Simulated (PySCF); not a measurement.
PySCF input for C3H3F4, SMILES F[C](CC(F)F)F (connectivity only; charge and spin as stated), charge +1, multiplicity 1, B3LYP/def2-TZVP. Geometry: PBE0-D3(BJ)/def2-SVP. The multiplicity is an assumed one; no other spin state was optimised. The isomer is the one that the SMILES or the coordinates give; other isomers of the formula were not compared. Other conformers were not sampled.

```python
import numpy as np
from pyscf import gto, scf, dft, lo
from pyscf.data import radii
from pyscf.prop.polarizability import rks as pol

mol = gto.M(
    atom='''
    F     1.63657747   -0.29373407   -1.03765614
    C     1.23002312   -0.10127743    0.12322375
    F     1.94846605    0.65919758    0.80461305
    C    -0.00233701   -0.65750793    0.61357722
    C    -1.24011999    0.25994646    0.20550811
    F    -1.10106944    0.57248659   -1.08142412
    F    -2.31605589   -0.47176187    0.39279605
    H    -0.18499112   -1.62174207    0.11161259
    H     0.02379208   -0.75604676    1.70875362
    H    -1.27546121    1.17512802    0.82081979
    ''',
    basis='def2-TZVP',
    charge=1,
    spin=0,
    max_memory=1600,
    verbose=4,
)
mf = dft.RKS(mol, xc='b3lyp').density_fit(auxbasis='def2-universal-jkfit')
mf.grids.level = 3
mf.conv_tol = 1e-10
mf.max_cycle = 100
mf.kernel()
mf.analyze()

# [left out here: the lines that compute and print the populations, bond orders and multipoles]
```

Log of the run:

```
PySCF version 2.14.0

[INPUT] verbose = 4
[INPUT] num. atoms = 10
[INPUT] num. electrons = 56
[INPUT] charge = 1
[INPUT] spin (= nelec alpha-beta = 2S) = 0
[INPUT] symmetry False subgroup None
[INPUT] Mole.unit = angstrom
[INPUT] Symbol           X                Y                Z      unit          X                Y                Z       unit  Magmom
[INPUT]  1 F      1.636577470000  -0.293734070000  -1.037656140000 AA    3.092683199934  -0.555076945754  -1.960885916073 Bohr   0.0
[INPUT]  2 C      1.230023120000  -0.101277430000   0.123223750000 AA    2.324406823683  -0.191386605300   0.232859139542 Bohr   0.0
[INPUT]  3 F      1.948466050000   0.659197580000   0.804613050000 AA    3.682067197513   1.245702888176   1.520498300751 Bohr   0.0
[INPUT]  4 C     -0.002337010000  -0.657507930000   0.613577220000 AA   -0.004416308850  -1.242509912430   1.159492902072 Bohr   0.0
[INPUT]  5 C     -1.240119990000   0.259946460000   0.205508110000 AA   -2.343487142698   0.491227616450   0.388354044277 Bohr   0.0
[INPUT]  6 F     -1.101069440000   0.572486590000  -1.081424120000 AA   -2.080719685728   1.081842865086  -2.043595411299 Bohr   0.0
[INPUT]  7 F     -2.316055890000  -0.471761870000   0.392796050000 AA   -4.376711321286  -0.891500730313   0.742276957311 Bohr   0.0
[INPUT]  8 H     -0.184991120000  -1.621742070000   0.111612590000 AA   -0.349582552277  -3.064648356985   0.210917227153 Bohr   0.0
[INPUT]  9 H      0.023792080000  -0.756046760000   1.708753620000 AA    0.044960515134  -1.428721313765   3.229076356159 Bohr   0.0
[INPUT] 10 H     -1.275461210000   1.175128020000   0.820819790000 AA   -2.410272369406   2.220670119102   1.551124600723 Bohr   0.0

nuclear repulsion = 332.503882792111
number of shells = 89
number of NR pGTOs = 346
number of NR cGTOs = 235
basis = def2-TZVP
ecp = {}


[settings echo left out]
init E= -516.837114109605
  HOMO = -0.35392087952604  LUMO = -0.0919311063591586  gap/eV = 7.12910
cycle= 1 E= -515.162614423147  delta_E= 1.67  |g|= 1.06  |ddm|= 2.66
  HOMO = -0.528147781004681  LUMO = -0.474367351294969  gap/eV = 1.46344
cycle= 2 E= -514.614633500533  delta_E= 0.548  |g|= 2.09  |ddm|=  1.7
  HOMO = -0.585604672810334  LUMO = -0.36193347010359  gap/eV = 6.08640
cycle= 3 E= -515.349355858517  delta_E= -0.735  |g|= 0.251  |ddm|= 1.24
  HOMO = -0.556850593755936  LUMO = -0.370173781279874  gap/eV = 5.07973
cycle= 4 E= -515.360178240454  delta_E= -0.0108  |g|= 0.111  |ddm|= 0.254
  HOMO = -0.560992063431847  LUMO = -0.365041598668221  gap/eV = 5.33208
cycle= 5 E= -515.361976387753  delta_E= -0.0018  |g|= 0.0326  |ddm|= 0.0694
  HOMO = -0.562713226725194  LUMO = -0.364930456476728  gap/eV = 5.38194
cycle= 6 E= -515.362131301971  delta_E= -0.000155  |g|= 0.00897  |ddm|= 0.0223
  HOMO = -0.562782125950253  LUMO = -0.364765571257898  gap/eV = 5.38830
cycle= 7 E= -515.36214363174  delta_E= -1.23e-05  |g|= 0.002  |ddm|= 0.00538
  HOMO = -0.562908776262351  LUMO = -0.3645052070848  gap/eV = 5.39884
cycle= 8 E= -515.36214426681  delta_E= -6.35e-07  |g|= 0.000809  |ddm|= 0.00171
  HOMO = -0.562894192479799  LUMO = -0.364531912764157  gap/eV = 5.39771
cycle= 9 E= -515.362144374244  delta_E= -1.07e-07  |g|= 0.000215  |ddm|= 0.000483
  HOMO = -0.562897299326888  LUMO = -0.364561208163416  gap/eV = 5.39700
cycle= 10 E= -515.362144381751  delta_E= -7.51e-09  |g|= 9.88e-05  |ddm|= 0.00014
  HOMO = -0.562895424976443  LUMO = -0.364565409735626  gap/eV = 5.39683
cycle= 11 E= -515.36214438302  delta_E= -1.27e-09  |g|= 4.06e-05  |ddm|= 6.02e-05
  HOMO = -0.562891668918933  LUMO = -0.364562738698062  gap/eV = 5.39681
cycle= 12 E= -515.362144383295  delta_E= -2.75e-10  |g|= 9.6e-06  |ddm|= 2.69e-05
  HOMO = -0.562891861350607  LUMO = -0.364563299616801  gap/eV = 5.39680
cycle= 13 E= -515.362144383311  delta_E= -1.55e-11  |g|= 4.15e-06  |ddm|= 7.84e-06
  HOMO = -0.562892556228316  LUMO = -0.364563264557884  gap/eV = 5.39681
Extra cycle  E= -515.362144383307  delta_E= 3.75e-12  |g|= 6.07e-06  |ddm|= 6.73e-06
converged SCF energy = -515.362144383307
**** SCF Summaries ****
Total Energy =                        -515.362144383307168
Nuclear Repulsion Energy =             332.503882792111312
One-electron Energy =                -1359.606809271621387
Two-electron Energy =                  511.740782096202906
Two-electron Coulomb Energy =          570.720071573947166
DFT Exchange-Correlation Energy =      -58.979289477744231
HOMO-LUMO gap [eV] =                     5.396814914717320
**** MO energy ****
MO #1   energy= -25.04367777272    occ= 2
MO #2   energy= -25.0424492264006  occ= 2
MO #3   energy= -24.9079787650954  occ= 2
MO #4   energy= -24.9066676886141  occ= 2
MO #5   energy= -10.7039851101842  occ= 2
MO #6   energy= -10.5757917975534  occ= 2
MO #7   energy= -10.4611801112238  occ= 2
MO #8   energy= -1.64121700944108  occ= 2
MO #9   energy= -1.57036830666235  occ= 2
MO #10  energy= -1.48732006012821  occ= 2
MO #11  energy= -1.42560792319863  occ= 2
MO #12  energy= -1.08622381238769  occ= 2
[...]
pop of  2 F 2pz           1.79955
pop of  2 F 3px           0.00438
pop of  2 F 3py           0.00356
pop of  2 F 3pz           0.00541
pop of  2 F 4px           0.00019
pop of  2 F 4py           0.00022
pop of  2 F 4pz           0.00019
pop of  2 F 3dxy          0.00331
pop of  2 F 3dyz          0.00315
pop of  2 F 3dz^2         0.00166
pop of  2 F 3dxz          0.00307
pop of  2 F 3dx2-y2       0.00214
pop of  2 F 4dxy          0.00040
pop of  2 F 4dyz          0.00036
pop of  2 F 4dz^2         0.00017
pop of  2 F 4dxz          0.00033
pop of  2 F 4dx2-y2       0.00019
pop of  2 F 4f-3          0.00007
pop of  2 F 4f-2          0.00024
pop of  2 F 4f-1          0.00006
pop of  2 F 4f+0          0.00009
pop of  2 F 4f+1          0.00007
pop of  2 F 4f+2          0.00008
pop of  2 F 4f+3          0.00009
pop of  3 C 1s            1.99988
pop of  3 C 2s            1.02927
pop of  3 C 3s            0.00361
pop of  3 C 4s            0.00177
pop of  3 C 5s            0.00013
pop of  3 C 2px           0.96597
pop of  3 C 2py           1.09902
pop of  3 C 2pz           1.16182
pop of  3 C 3px           0.00737
pop of  3 C 3py           0.00499
pop of  3 C 3pz           0.00578
pop of  3 C 4px           0.00105
pop of  3 C 4py           0.00087
pop of  3 C 4pz           0.00123
pop of  3 C 3dxy          0.00161
pop of  3 C 3dyz          0.00246
pop of  3 C 3dz^2         0.00211
pop of  3 C 3dxz          0.00168
pop of  3 C 3dx2-y2       0.00122
pop of  3 C 4dxy          0.00030
pop of  3 C 4dyz          0.00023
pop of  3 C 4dz^2         0.00044
pop of  3 C 4dxz          0.00055
pop of  3 C 4dx2-y2       0.00052
pop of  3 C 4f-3          0.00082
pop of  3 C 4f-2          0.00011
pop of  3 C 4f-1          0.00014
pop of  3 C 4f+0          0.00142
pop of  3 C 4f+1          0.00016
pop of  3 C 4f+2          0.00012
pop of  3 C 4f+3          0.00030
pop of  4 C 1s            1.99990
pop of  4 C 2s            0.93348
pop of  4 C 3s            0.00825
pop of  4 C 4s            0.00071
pop of  4 C 5s            0.00015
pop of  4 C 2px           0.75958
pop of  4 C 2py           0.95753
pop of  4 C 2pz           0.76506
pop of  4 C 3px           0.01177
pop of  4 C 3py           0.01044
pop of  4 C 3pz           0.01317
pop of  4 C 4px           0.00066
pop of  4 C 4py           0.00080
pop of  4 C 4pz           0.00077
pop of  4 C 3dxy          0.00336
pop of  4 C 3dyz          0.00543
pop of  4 C 3dz^2         0.00367
pop of  4 C 3dxz          0.00486
pop of  4 C 3dx2-y2       0.00424
pop of  4 C 4dxy          0.00038
pop of  4 C 4dyz          0.00029
pop of  4 C 4dz^2         0.00039
pop of  4 C 4dxz          0.00022
pop of  4 C 4dx2-y2       0.00043
pop of  4 C 4f-3          0.00076
pop of  4 C 4f-2          0.00027
pop of  4 C 4f-1          0.00061
pop of  4 C 4f+0          0.00077
pop of  4 C 4f+1          0.00026
pop of  4 C 4f+2          0.00015
pop of  4 C 4f+3          0.00019
pop of  5 F 1s            1.99996
pop of  5 F 2s            1.83237
pop of  5 F 3s            0.00478
pop of  5 F 4s            0.00074
pop of  5 F 5s            0.00004
pop of  5 F 2px           1.92571
pop of  5 F 2py           1.91747
pop of  5 F 2pz           1.55291
pop of  5 F 3px           0.00336
pop of  5 F 3py           0.00342
pop of  5 F 3pz           0.00198
pop of  5 F 4px           0.00020
pop of  5 F 4py           0.00014
pop of  5 F 4pz           0.00031
pop of  5 F 3dxy          0.00014
pop of  5 F 3dyz          0.00225
pop of  5 F 3dz^2         0.00453
pop of  5 F 3dxz          0.00184
pop of  5 F 3dx2-y2       0.00017
pop of  5 F 4dxy          0.00002
pop of  5 F 4dyz          0.00025
pop of  5 F 4dz^2         0.00052
pop of  5 F 4dxz          0.00019
pop of  5 F 4dx2-y2       0.00003
pop of  5 F 4f-3          0.00000
pop of  5 F 4f-2          0.00002
pop of  5 F 4f-1          0.00013
pop of  5 F 4f+0          0.00019
pop of  5 F 4f+1          0.00008
pop of  5 F 4f+2          0.00002
pop of  5 F 4f+3          0.00000
pop of  6 F 1s            1.99996
pop of  6 F 2s            1.82415
pop of  6 F 3s            0.00483
pop of  6 F 4s            0.00065
pop of  6 F 5s            0.00003
pop of  6 F 2px           1.64469
pop of  6 F 2py           1.80682
pop of  6 F 2pz           1.91662
pop of  6 F 3px           0.00225
pop of  6 F 3py           0.00357
pop of  6 F 3pz           0.00350
pop of  6 F 4px           0.00023
pop of  6 F 4py           0.00020
pop of  6 F 4pz           0.00014
pop of  6 F 3dxy          0.00372
pop of  6 F 3dyz          0.00064
pop of  6 F 3dz^2         0.00141
pop of  6 F 3dxz          0.00164
pop of  6 F 3dx2-y2       0.00218
pop of  6 F 4dxy          0.00041
pop of  6 F 4dyz          0.00007
pop of  6 F 4dz^2         0.00017
pop of  6 F 4dxz          0.00019
pop of  6 F 4dx2-y2       0.00023
pop of  6 F 4f-3          0.00017
pop of  6 F 4f-2          0.00006
pop of  6 F 4f-1          0.00003
pop of  6 F 4f+0          0.00004
pop of  6 F 4f+1          0.00008
pop of  6 F 4f+2          0.00002
pop of  6 F 4f+3          0.00008
pop of  7 H 1s            0.77711
pop of  7 H 2s            0.00775
pop of  7 H 3s            0.00386
pop of  7 H 2px           0.00019
pop of  7 H 2py           0.00078
pop of  7 H 2pz           0.00010
pop of  8 H 1s            0.78516
pop of  8 H 2s            0.00714
pop of  8 H 3s            0.00374
pop of  8 H 2px           0.00010
pop of  8 H 2py           0.00008
pop of  8 H 2pz           0.00087
pop of  9 H 1s            0.83725
pop of  9 H 2s            0.00832
pop of  9 H 3s            0.00421
pop of  9 H 2px           0.00034
pop of  9 H 2py           0.00117
pop of  9 H 2pz           0.00061
 [note: PySCF takes these on meta-Lowdin orbitals]
 ** Mulliken atomic charges  **
charge of    0F =     -0.05983
charge of    1C =      0.82586
charge of    2F =     -0.06917
charge of    3C =     -0.29698
charge of    4C =      0.51145
charge of    5F =     -0.25377
charge of    6F =     -0.21877
charge of    7H =      0.21021
charge of    8H =      0.20290
charge of    9H =      0.14810

WARN: System has nonzero charge 1; the dipole moment is origin-dependent.
Location of origin: [0. 0. 0.]

Dipole moment(X, Y, Z, Debye):  3.04397, -0.75502,  2.48046
Mulliken charges [ 0.0427  0.5485  0.0316 -0.2482  0.29   -0.1441 -0.1118  0.2188  0.2215
  0.151 ] spin [0. 0. 0. 0. 0. 0. 0. 0. 0. 0.]
lowdin charges [ 0.4621 -0.325   0.45   -0.1552 -0.4618  0.2194  0.2591  0.2053  0.197
  0.1491] spin [0. 0. 0. 0. 0. 0. 0. 0. 0. 0.]
meta_lowdin charges [-0.0598  0.8259 -0.0692 -0.297   0.5115 -0.2538 -0.2188  0.2102  0.2029
  0.1481] spin [0. 0. 0. 0. 0. 0. 0. 0. 0. 0.]
IAO charges [-0.0779  0.8669 -0.0863 -0.3744  0.5121 -0.2685 -0.2341  0.2456  0.2372
  0.1794] spin [0. 0. 0. 0. 0. 0. 0. 0. 0. 0.]
bond order F1-C2: Mayer 1.388, Wiberg (Lowdin) 2.120
bond order F1-F3: Mayer 0.035, Wiberg (Lowdin) 0.136
bond order C2-F3: Mayer 1.370, Wiberg (Lowdin) 2.107
bond order F1-C4: Mayer 0.004, Wiberg (Lowdin) 0.132
bond order C2-C4: Mayer 1.107, Wiberg (Lowdin) 1.363
bond order F3-C4: Mayer 0.005, Wiberg (Lowdin) 0.131
bond order C2-C5: Mayer 0.078, Wiberg (Lowdin) 0.202
bond order C4-C5: Mayer 0.852, Wiberg (Lowdin) 1.025
bond order C4-F6: Mayer 0.007, Wiberg (Lowdin) 0.112
bond order C5-F6: Mayer 1.088, Wiberg (Lowdin) 1.798
bond order C4-F7: Mayer 0.008, Wiberg (Lowdin) 0.125
bond order C5-F7: Mayer 1.150, Wiberg (Lowdin) 1.853
bond order C2-H8: Mayer 0.028, Wiberg (Lowdin) 0.113
bond order C4-H8: Mayer 0.899, Wiberg (Lowdin) 0.785
bond order C2-H9: Mayer 0.018, Wiberg (Lowdin) 0.107
bond order C4-H9: Mayer 0.915, Wiberg (Lowdin) 0.802
bond order C5-H10: Mayer 0.952, Wiberg (Lowdin) 0.860
dipole / D [ 3.044  -0.755   2.4805] traceless quadrupole (Buckingham) / D A [[ 3.0705 -2.554  -1.3546]
 [-2.554  -0.5068  0.6252]
 [-1.3546  0.6252 -2.5638]]
ESP charges [ 0.0181  0.7273  0.0099 -0.6091  0.3277 -0.1286 -0.0806  0.3034  0.283
  0.1489]
Isotropic polarizability 38.0052299075
Polarizability anisotropy 15.9584531085
 [note: both in bohr^3; PySCF takes this anisotropy from the diagonal elements only, so it depends on the axes; the rotation-invariant one, with the off-diagonal elements, is slightly larger]
```

Self-consistency was reached.
